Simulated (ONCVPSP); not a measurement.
# nobelium (No): ONCV pseudisation with revPBE, scalar-relativistic reference atom.

ONCVPSP 4.0.1 input, shortened (lines: element, Z, core and valence counts, functional; n l f; lmax; l rc ep ncon nbas qcut; lloc lpopt rc5 dvloc0; l nproj debl; icmod fcfact rcfact), revPBE, scalar-relativistic:

```
  No 102.00   13    4  -102130      upf
    1    0    2.00
    2    0    2.00
    2    1    6.00
    3    0    2.00
    3    1    6.00
    3    2   10.00
    4    0    2.00
    4    1    6.00
    4    2   10.00
    4    3   14.00
    5    0    2.00
    5    1    6.00
    5    2   10.00
    5    3   14.00
    6    0    2.00
    6    1    6.00
    7    0    2.00
    3
    0    2.05    0.00    4    7    7.50
    1    2.60    0.00    3    7    6.00
    2    2.05    0.17    4    8    5.10
    3    0.85    0.00    4    9   15.00
    3    5    0.85    0.00
    0    2    2.80
    1    2    2.00
    2    2    3.40
    3    0    0.80
    3    5.75    1.55
```

In the d channel the program set the typed energies aside and used 0.050, 3.450 Ha.

All-electron outer shells of the reference configuration (revPBE, scalar-relativistic, ld1.x):

```
shell  level (eV)  outermost node (bohr)  outermost maximum (bohr)
   6s      -63.98                   0.64                      1.09
   6p      -25.57                   0.73                      1.35
   5f       -5.75                   0.36                      0.79
   7s       -4.05                   1.45                      3.12
```

Results:

- Cutoffs needed: 102 Ha and 202 Ha (the cutoffs (Ha) at which the residual kinetic energy of the hardest occupied pseudo-wave falls to 1 and 0.1 mHa per electron)
- Ghost test: ghosts flagged at negative energy: s at -586.0 eV, p at -192.9 eV; GHOST(+) flagged for d at 24.1 eV; a true bound ghost makes a file unfit for plane-wave use
- Largest excitation error: +67 meV (all-electron minus pseudo) for 5f13 6s2 6p6 7s0, out of 4 test configurations
- rms error of d²Exc/dni dnj: 3.60 mHa without and 2.34 mHa with the model core

Generation and tests took about 6.1 s on one core of a shared server CPU.
